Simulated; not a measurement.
`Cl[SiH2]C[SiH2]Cl` + `CBN` → `NBC[SiH2]Cl` + `C[SiH2]Cl`  (formal exchange of groups at the Si–C bond)

Program: an electronic-structure code. Geometries: PBE0-D4/def2-TZVP. ΔE: electronic, gas phase. CCSD(T)/CBS adds triple-zeta CCSD(T) − MP2 to the extrapolated MP2 energy (def2 sets, frozen cores). Functionals use def2-TZVPP. B3LYP here is the variant with VWN-RPA as its local correlation; programs differ in this. One conformer a species, not always the lowest.

```
             level  ΔE (kJ/mol)  difference from CCSD(T)/CBS
            PBE-D4         -9.7                         -1.2
         r2SCAN-D4         -9.9                         -1.4
           PBE0-D4         -9.4                         -0.9
          B3LYP-D4         -9.5                         -1.0
           ωB97X-V         -9.3                         -0.8
           ωB97M-V         -9.7                         -1.2
            B2PLYP         -8.3                          0.2
               PBE         -8.7                         -0.2
            r2SCAN         -9.7                         -1.2
              PBE0         -8.6                         -0.1
             B3LYP         -8.1                          0.4
     HF/def2-TZVPP         -7.2                          1.3
    MP2/def2-TZVPP         -8.9                         -0.4
SCS-MP2/def2-TZVPP         -8.3                          0.2
   CCSD/def2-TZVPP         -8.2                          0.3
CCSD(T)/def2-TZVPP         -8.5                          0.0
     HF/def2-QZVPP         -7.1                          1.4
    MP2/def2-QZVPP         -8.9                         -0.4
SCS-MP2/def2-QZVPP         -8.3                          0.2
      HF/CBS(def2)         -7.1                          1.4
     MP2/CBS(def2)         -9.0                         -0.5
    CCSD/CBS(def2)         -8.2                          0.3
       CCSD(T)/CBS         -8.5                            0
```

Largest T1 diagnostic among the species: 0.011.

CCSD(T)/CBS has its own doubt, a few kJ/mol and more with outer-core shells, so smaller differences from it don't rank the levels.

Wall times of runs on species here (8 to 12 atoms): PBE-D4/def2-TZVPP single point (4 runs), 1.9 to 7 s each on 2 to 4 threads; B3LYP-D4/def2-TZVPP single point (4 runs), 2.5 to 18 s each on 2 to 4 threads; PBE0-D4/def2-TZVP relaxation (4 runs), 11 to 66 s each on 2 to 4 threads, plus one NVIDIA H100 GPU for one of the runs; PBE0-D4/def2-TZVP vibrational analysis (3 runs), 65 to 90 s each on 2 threads, plus one NVIDIA H100 GPU for one of the runs. The processor was Arm Neoverse V1 (where recorded). Some hosts and some GPUs were shared, so the times are rough. The program was a development build.
